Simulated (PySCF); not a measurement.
A PySCF script (with the pyscf-properties extension) for the NMR shieldings of SMILES C=C[B@-](C)([PH3+])C(Cl)(Cl)Cl, C4H9BCl3P, on a GFN2-xTB geometry:

```python
import basis_set_exchange as bse
import numpy as np
from pyscf import gto, dft
from pyscf.prop import nmr

atoms = """
C    -0.442304    1.451104    1.845317
C    -0.559838    1.341172    0.531759
B    -0.193345    0.043191   -0.315386
C    -1.465327   -0.846104   -0.783044
P     0.971680   -1.124087    0.774183
C     0.857717    0.392406   -1.551718
Cl    2.453462    0.755718   -0.800952
Cl    1.146415   -1.004265   -2.627913
Cl    0.397234    1.763154   -2.561246
H    -0.049193    0.634256    2.444625
H    -0.733056    2.330918    2.396862
H    -0.971521    2.188506   -0.004085
H    -2.139776   -1.037073    0.049852
H    -1.171405   -1.810285   -1.197240
H    -2.043095   -0.333947   -1.548318
H     1.926167   -0.683227    1.661176
H     1.709100   -2.049222    0.071032
H     0.298328   -2.005898    1.603440
"""
names = dict.fromkeys(["C", "B", "P", "Cl", "H"], "pcSseg-1")
basis = {el: gto.basis.parse(bse.get_basis(n, elements=[el], fmt="nwchem")) for el, n in names.items()}
mol = gto.M(atom=atoms, basis=basis, charge=0, verbose=0)
mf = dft.RKS(mol, xc="PBE0")
mf.grids.level = 2
mf.grids.alignment = dft.numint.BLKSIZE   # the property module wants whole blocks of grid points
mf.conv_tol = 1e-9
mf.kernel()

calc = nmr.RKS(mf)   # GIAO
C = mf.mo_coeff
Co = C[:, mf.mo_occ > 0]
resp = mf.gen_response(singlet=True, hermi=2)
def vind(x):   # induced exchange potential for any number of trial vectors
    d = np.einsum("pi,xij,qj->xpq", C, 2 * x.reshape(-1, C.shape[1], Co.shape[1]), Co, optimize=True)
    return np.einsum("xpq,pi,qj->xij", resp(d - d.transpose(0, 2, 1)), C, Co, optimize=True).ravel()
mo1, _ = nmr.rhf.solve_mo1(calc, with_cphf=vind)
sigma = calc.kernel(mo1)
for i, s in enumerate(sigma):   # ppm
    print("%2d %-2s %9.2f" % (i, mol.atom_pure_symbol(i), np.trace(s) / 3))
```

Question: What are the results?

Answer: 
```
 0 C      58.74
 1 C      28.78
 2 B     106.73
 3 C     178.55
 4 P     483.53
 5 C      58.44
 6 Cl    458.05
 7 Cl    528.15
 8 Cl    555.54
 9 H      26.62
10 H      26.02
11 H      24.56
12 H      31.89
13 H      31.26
14 H      31.09
15 H      27.71
16 H      27.53
17 H      28.29
```

These numbers come from an equivalent density-fitted implementation of the same equations, which agrees with the script to about 0.01 ppm for H and up to a few tenths of a ppm for heavy atoms, so last digits may differ.

Size and cost of the density-fitted run: 226 basis functions, 59 s wall time on 1 thread of an Arm Neoverse V2, shared host; peak memory 1.1 GiB.
